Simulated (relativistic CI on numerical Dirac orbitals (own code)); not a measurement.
Computed by Dirac-Coulomb-Breit CI, KLI orbitals optimised for each configuration, model QED (radiative potential, 1s self-energy scaled to tabulated hydrogen-like ionisation energies up to Z = 110 and extrapolated), unscaled Slater integrals (own radial code, finite nucleus).

The strongest absorption lines from the ground level of an ion, among the configurations computed and to levels below about 382 eV (vacuum wavelength in Å, gf): 38.793 (6), 39.176 (0.69), 40.189 (0.25), 48.710 (0.72).

Question: Which ion is it?
A. Fl42+
B. Og44+
C. Ds38+
D. Og46+

Answer: D. Og46+ has 72 electrons and the ground level 5s2.5p6.5d4 3P_0; the strongest line goes to 5s2.5p6.5d3.5f 3D°_1. The pattern of lines fixes the number of electrons, and along that sequence the line energies rise steadily with the charge (about as its square where n changes within one kind of shell, about linearly where n is kept but much faster in heavy ions where fine structure, which grows about as Z⁴, sets the gap, and irregularly where shells cross), which fixes Z. Configurations outside the model, such as inner-shell arrays, can give stronger lines. At this charge energies of transitions that change n are usually good to better than 1 %, and those within a shell (Δn = 0) to a few per cent.

LS names give the leading component of a level, which can be under half, so a name can repeat, a term be missing and a line seem to break the LS rules.

Cost: the calculation behind this needed 3 s of wall time on one thread of Intel Xeon Platinum 8259CL (Skylake/Cascade Lake). The host was shared with other jobs, which can slow a run.
